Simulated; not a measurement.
Results of a calculation; reference values are marked as such.
Hg4+, 76 electrons, occupied as [Xe] 4f14 5d8.

Level of theory: scalar-relativistic Kohn-Sham, PBE, spin-unpolarised, spherical densities, finite nucleus; Fermi nuclear charge, rms radius 5.4648 fm (a radial shooting solver on a logarithmic mesh with Libxc functionals).

Energy parts (eV):
part                       energy
total                  -533717.35
kinetic                 598771.16
electron-nucleus      -1325454.26
Hartree                 202995.44
exchange-correlation    -10029.70

Orbitals (lengths in bohr, moments of r in powers of bohr; r(max) is where P^2 peaks; r(90%) holds 90 % of the orbital's charge):
| orbital | occ. | eigenvalue (eV) | <1/r> | r(90%) | r(max) |
|---|---|---|---|---|---|
| 1s | 2 | -83187.24 | 97.53 | 0.0304 | 0.01023 |
| 2s | 2 | -14786.94 | 22.88 | 0.109 | 0.05915 |
| 2p | 6 | -12762.77 | 20.28 | 0.103 | 0.04906 |
| 3s | 2 | -3548.149 | 8.484 | 0.265 | 0.1668 |
| 3p | 6 | -2962.977 | 7.721 | 0.272 | 0.1664 |
| 3d | 10 | -2346.109 | 7.260 | 0.256 | 0.1355 |
| 4s | 2 | -819.9922 | 3.642 | 0.572 | 0.3757 |
| 4p | 6 | -628.0405 | 3.285 | 0.616 | 0.3958 |
| 4d | 10 | -399.9223 | 2.947 | 0.669 | 0.4027 |
| 4f | 14 | -147.0089 | 2.536 | 0.770 | 0.3665 |
| 5s | 2 | -168.5848 | 1.511 | 1.28 | 0.8267 |
| 5p | 6 | -116.4606 | 1.294 | 1.48 | 0.9251 |
| 5d | 8 | -57.2263 | 0.9701 | 2.00 | 1.132 |

The highest occupied level is 5d at -57.226 eV. For comparison, the ionisation energy in NIST's Atomic Spectra Database is 61.2 eV (measured). In exact Kohn-Sham theory the highest level is minus the ionisation energy, but local and semilocal functionals leave it too shallow, through self-interaction and a potential that decays too fast; potentials with the right tail come closer. Summed over all electrons, <r^2> = 33.87 bohr^2, which gives a Langevin (diamagnetic) susceptibility term of -26.8 x 10^-6 cm^3/mol. The density falls to 0.001 e/bohr^3 at r = 3.08 bohr. The electron density at the nucleus is 2.5e+06 e/bohr^3 (large components only).

Run on one thread of a shared host, so times are rough (Arm Neoverse V2): 0.13 s of CPU time, 0.13 s wall, 15 iterations on 2189 mesh points.

Beside tabulated values, note that spin-unpolarised runs miss the spin-polarisation part of the exchange energy of open shells.
